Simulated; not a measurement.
Results of a calculation; reference values are marked as such.
Ionisation ladder of nobelium, from No LXXXIX to No CII. Each ion is in the ground configuration listed by NIST, and IE = E(next ion) - E(this ion), with E = 0 for the bare nucleus. Level of theory: scalar-relativistic Kohn-Sham, r2SCAN, spin-polarised, spherical densities, finite nucleus; open shells are filled with parallel spins first (spin-orbit coupling, left out, can overturn this in heavy ions); meta-GGA in the generalised Kohn-Sham scheme; Fermi nuclear charge, rms radius 5.9 fm (estimated from 0.836 A^(1/3) + 0.57 fm) (a radial shooting solver on a logarithmic mesh with Libxc functionals).

| species | configuration | E (hartree) | IE, Delta-SCF (eV) | -e(HOMO) (eV) | HOMO | IE, NIST (eV) | kind | error (eV) |
|---|---|---|---|---|---|---|---|---|
| No LXXXIX | [Ne] 3s2 3p2 | -25277.7199 | 13640.0 | 13559.2 | 3p up | 15000 | theory | -1360.0 |
| No XC | [Ne] 3s2 3p1 | -24776.4599 | 13814.1 | 13736.2 | 3p up | 15200 | theory | -1385.9 |
| No XCI | [Ne] 3s2 | -24268.8016 | 15682.4 | 15618.1 | 3s | 15600 | theory | +82.4 |
| No XCII | [Ne] 3s1 | -23692.4852 | 15890.9 | 15825.4 | 3s up | 15800 | theory | +90.9 |
| No XCIII | [Ne] | -23108.5060 | 33323 | 33103 | 2p | 31700 | theory | +1623.1 |
| No XCIV | [He] 2s2 2p5 | -21883.9043 | 33800 | 33582 | 2p down | 32200 | theory | +1599.7 |
| No XCV | [He] 2s2 2p4 | -20641.7889 | 34262 | 34053 | 2p down | 32700 | theory | +1562.4 |
| No XCVI | [He] 2s2 2p3 | -19382.6691 | 34944 | 34714 | 2p up | 33200 | theory | +1744.0 |
| No XCVII | [He] 2s2 2p2 | -18098.5022 | 35431 | 35204 | 2p up | 40500 | theory | -5068.5 |
| No XCVIII | [He] 2s2 2p1 | -16796.4197 | 35905 | 35685 | 2p up | 41200 | theory | -5295.2 |
| No XCIX | [He] 2s2 | -15476.9429 | 42213 | 42046 | 2s | 42100 | theory | +113.2 |
| No C | [He] 2s1 | -13925.6373 | 42750 | 42576 | 2s up | 42632 | theory | +117.6 |
| No CI | [He] | -12354.6188 | 166950 | 166205 | 1s | 166050 | theory | +899.9 |
| No CII | 1s1 | -6219.3225 | 169236 | 168485 | 1s up | 168804 | theory | +432.4 |

Reference values: NIST Atomic Spectra Database (exp. = measured, semi-emp. = semi-empirical, theory = theoretical value adopted there). The ionisation energy per charge of the ion left behind rises most, in proportion, at No CI ([He]), from 427.50 to 1653.0 eV. Open shells are spherical and high-spin; term and fine-structure splittings are not resolved. Spin-orbit splitting is averaged out at the scalar-relativistic level.

Cost: 14 timed runs behind this needed 0.03 to 0.09 s of wall time each (median 0.08 s), on one thread (processor not recorded).
